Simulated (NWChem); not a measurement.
```csv
,SMILES,formula,geometry optimised at
A,C=NC,C2H5N,PBE0/def2-SVP
B,O=[SiH2],SiH2O,PBE-D3(BJ)/def2-SVP
C,[O]=[Ba],BaO,PBE0-D3(BJ)/def2-TZVP
D,[ZrH4],ZrH4,PBE0/def2-SVP
```

### Question
Rank by dipole moment, lowest first, as NWChem gives it at PBE/def2-SVP; def2 core potentials past Kr.

### Answer
D (0.00 D), A (1.26 D), B (3.08 D), C (6.72 D)
